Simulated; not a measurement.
Calculated with an electronic-structure code (gas phase, PBE0-D4/def2-TZVP geometries, no zero-point term in ΔE). CCSD(T)/CBS adds triple-zeta CCSD(T) − MP2 to the extrapolated MP2 energy (def2 sets, frozen cores). DFT in def2-TZVPP. For Ge outer-core shells are correlated without core-valence functions, which leaves a few kJ/mol of doubt a bond. Scalar relativity is left out up to krypton. Each species was taken in one conformer, which may not be the lowest.

Consider the redistribution: `[SiH3][SiH2][GeH3]` + `C[CH2][GeH2][Cl]` → `C[CH2][GeH2][SiH3]` + `Cl[SiH2][GeH3]`.

`[SiH3][SiH2][GeH3]`:

Cartesian coordinates in Å:
```
Si 1.149 1.595 -0.126
Si -0.136 -0.167 -0.965
Ge -1.039 -1.458 0.819
H 1.723 2.417 -1.224
H 2.262 1.055 0.700
H 0.303 2.468 0.732
H 0.706 -1.042 -1.828
H -1.250 0.370 -1.796
H -1.924 -0.576 1.716
H 0.096 -2.036 1.682
H -1.890 -2.624 0.290
```

`C[CH2][GeH2][Cl]`:

```xyz
11

C     0.809    0.146   -1.182
C     0.274   -0.728   -0.058
Ge   -1.029    0.183    1.068
Cl   -0.033    1.895    1.948
H     0.010    0.469   -1.855
H     1.547   -0.392   -1.782
H     1.291    1.044   -0.789
H    -0.215   -1.626   -0.451
H     1.081   -1.069    0.596
H    -2.210    0.752    0.263
H    -1.525   -0.675    2.243
```

`C[CH2][GeH2][SiH3]`:

Z-matrix (Å, degrees):
```
C
C 1 1.521
H 1 1.093 2 111.5
H 1 1.093 2 111.7 3 -120.0
H 1 1.094 2 111.4 3 120.0
Ge 2 1.967 1 113.1 3 59.3
H 2 1.093 1 110.9 3 -179.6
H 2 1.093 1 110.8 3 -61.4
Si 6 2.383 2 111.3 1 61.7
H 6 1.543 2 110.0 1 -176.9
H 6 1.544 2 109.1 1 -59.1
H 9 1.489 6 110.0 2 59.8
H 9 1.488 6 110.7 2 -59.6
H 9 1.487 6 111.1 2 179.9
```

`Cl[SiH2][GeH3]`:

```xyz
8

Cl   -0.722    2.080    1.429
Si    0.619    0.685    0.715
Ge   -0.512   -0.791   -0.767
H     1.711    1.417    0.026
H     1.182   -0.040    1.881
H    -1.645   -1.514   -0.024
H     0.473   -1.838   -1.316
H    -1.106    0.000   -1.943
```

```csv
level,ΔE (eV)
PBE0,-0.13
MP2/def2-TZVPP,-0.18
SCS-MP2/def2-QZVPP,-0.18
CCSD/CBS(def2),-0.19
```

Q: What does CCSD(T)/CBS give? (An estimate is asked.)

A: the program gave: -0.19 eV. The listed levels differ from it by 0.06, 0.01, 0.01, 0.00 eV.

Largest T1 diagnostic among the species: 0.013.

In def2-TZVPP, CCSD(T) changes the Hartree–Fock value by −0.04 eV (the triples alone add +0.00 eV) and MP2 changes it by −0.07 eV.

CCSD(T)/CBS has its own doubt, a few kJ/mol and more with outer-core shells, so smaller differences from it don't rank the levels.

Wall-clock times of runs on species here (8 to 14 atoms): PBE0-D4/def2-TZVPP single point (4 runs), 1.8 to 4.4 s each on 2 to 4 threads, plus one NVIDIA H100 GPU for one of the runs; PBE0-D4/def2-TZVP relaxation (4 runs), 8 to 25 s each on 2 to 4 threads, plus one NVIDIA H100 GPU for one of the runs; MP2/def2-QZVPP single point (4 runs), 10 to 27 s each on 2 to 4 threads, plus one NVIDIA H100 GPU for one of the runs; CCSD(T)/def2-TZVPP single point (4 runs), 4.2 s to 2.5 min each on 2 to 4 threads, plus one NVIDIA H100 GPU for one of the runs; PBE0-D4/def2-TZVP vibrational analysis (3 runs), 1.8 to 2.7 min each on 2 to 4 threads. They ran on AMD EPYC 7R13 or Arm Neoverse V2 (where recorded). Some hosts and some GPUs were shared with other jobs. The program was a development build.
